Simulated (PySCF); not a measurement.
## Small edits and their spectra

Starting compound: SMILES CC(C)=C(C=O)C[SiH2]Cl, C₆H₁₁ClOSi.

1H NMR (400 MHz, computed): δ 9.62 (s, 1H), 5.68 (t, 2H), 2.37 (s, 3H), 2.14 (s, 3H), 1.45 (t, 2H). 13C{1H} NMR (computed): δ 193.1 (CH), 175.8 (C), 141.7 (C), 27.9 (CH3), 22.6 (CH3), 20.2 (CH2).

All values are calculated (PySCF 2.14): GFN2-xTB structure, shielding tensors at PBE0/pcSseg-1 (GIAO). Isolated molecule, one conformer, relativity neglected, one averaged value for each set of equivalent atoms.

δ = σ(ref) − σ, references computed at the same level: 1H (σ = 31.72 ppm), 13C (σ = 186.93 ppm) against TMS. Where no couplings were computed, multiplicities follow the n + 1 count of equivalent neighbours, and m marks all less simple cases (inequivalent or close neighbours, rings, F or P nearby). Shifts are as computed. Against solution values, carbons near 30 ppm lie about +3 ppm off and those near 130 ppm about +5 ppm. Of 1309 compounds with measured shifts, 239 miss one by over three times the rms of a fit or turn the order of signals round; such compounds aren't used in these exercises.

**Question.** What are the spectra after this edit: O inserted into a C-C bond, giving `CC(C)=C(C=O)OC[SiH2]Cl`?

**Answer.** 1H NMR (400 MHz, computed): δ 10.03 (s, 1H), 5.23 (t, 2H), 3.68 (t, 2H), 2.37 (s, 3H), 2.23 (s, 3H). 13C{1H} NMR (computed): δ 194.1 (CH), 156.9 (C), 156.3 (C), 69.4 (CH2), 24.5 (CH3), 23.6 (CH3).

**Question.** What are the spectra after this edit: CH2 replaced by C=O, giving `CC(C)=C(C=O)C(=O)[SiH2]Cl`?

**Answer.** 1H NMR (400 MHz, computed): δ 10.24 (s, 1H), 5.16 (s, 2H), 2.58 (s, 3H), 2.38 (s, 3H). 13C{1H} NMR (computed): δ 234.5 (C), 197.1 (CH), 182.5 (C), 141.8 (C), 27.2 (CH3), 24.5 (CH3).

**Question.** What are the spectra after this edit: ring closed by a new C-C bond, giving `CC1=C(C[SiH2]Cl)C(=O)C1`?

**Answer.** 1H NMR (400 MHz, computed): δ 5.10 (t, 2H), 3.10 (s, 2H), 2.40 (s, 3H), 1.89 (t, 2H). 13C{1H} NMR (computed): δ 189.9 (C), 179.2 (C), 148.6 (C), 54.7 (CH2), 18.3 (CH3), 15.9 (CH2).

Timing: 4 timed runs behind this (PBE0/pcSseg-1 NMR shielding; inputs of 18 to 21 atoms) took 48 s to 2 min of wall time each, on one thread of various Arm Neoverse and Intel Xeon processors. The hosts were shared, so the times are rough.
